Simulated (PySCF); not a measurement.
A PySCF script (with the pyscf-properties extension) for the NMR shieldings of C4H9AsBN, on a PBE0-D3(BJ)/def2-SVP geometry:

```python
import basis_set_exchange as bse
import numpy as np
from pyscf import gto, dft
from pyscf.prop import nmr

atoms = """
As    2.231404    0.942828    0.646310
B    -0.177163   -2.203928   -1.115173
N    -0.688948   -1.038778   -0.486133
C    -1.143174   -0.946309    0.825787
C    -1.511218    0.342689    1.077169
C    -1.275834    1.095690   -0.125140
C    -0.775498    0.228922   -1.053101
H     1.497674    1.856584    1.618578
H     2.259232    2.016404   -0.435535
H     3.596477    1.376648    1.178809
H    -0.149245   -3.230817   -0.485871
H     0.201038   -2.119407   -2.255882
H    -1.154720   -1.828792    1.461101
H    -1.906201    0.725396    2.016430
H    -1.459114    2.158256   -0.273312
H    -0.465500    0.386740   -2.083407
"""
names = dict.fromkeys(["As", "B", "N", "C", "H"], "pcSseg-1")
basis = {el: gto.basis.parse(bse.get_basis(n, elements=[el], fmt="nwchem")) for el, n in names.items()}
mol = gto.M(atom=atoms, basis=basis, charge=0, verbose=0)
mf = dft.RKS(mol, xc="HYB_GGA_XC_B97_2")
mf.grids.level = 2
mf.grids.alignment = dft.numint.BLKSIZE   # the property module wants whole blocks of grid points
mf.conv_tol = 1e-9
mf.kernel()

calc = nmr.RKS(mf)   # GIAO
C = mf.mo_coeff
Co = C[:, mf.mo_occ > 0]
resp = mf.gen_response(singlet=True, hermi=2)
def vind(x):   # induced exchange potential for any number of trial vectors
    d = np.einsum("pi,xij,qj->xpq", C, 2 * x.reshape(-1, C.shape[1], Co.shape[1]), Co, optimize=True)
    return np.einsum("xpq,pi,qj->xij", resp(d - d.transpose(0, 2, 1)), C, Co, optimize=True).ravel()
mo1, _ = nmr.rhf.solve_mo1(calc, with_cphf=vind)
sigma = calc.kernel(mo1)
for i, s in enumerate(sigma):   # ppm
    print("%2d %-2s %9.2f" % (i, mol.atom_pure_symbol(i), np.trace(s) / 3))
```

Q: What does it print?

A: 
```
 0 As   1869.69
 1 B      56.62
 2 N      31.92
 3 C      51.55
 4 C      63.39
 5 C      63.28
 6 C      51.10
 7 H      29.56
 8 H      29.39
 9 H      29.47
10 H      25.81
11 H      25.82
12 H      24.34
13 H      24.88
14 H      24.98
15 H      24.43
```

These numbers come from an equivalent density-fitted implementation of the same equations, which agrees with the script to about 0.01 ppm for H and up to a few tenths of a ppm for heavy atoms, so last digits may differ.

Relativistic effects, spin–orbit coupling among them, are left out; they matter for As and for the light atoms bonded to it.

Size and cost of the density-fitted run: 188 basis functions, 24 s wall time on 1 thread of an Arm Neoverse V1, shared host; peak memory 1.1 GiB.
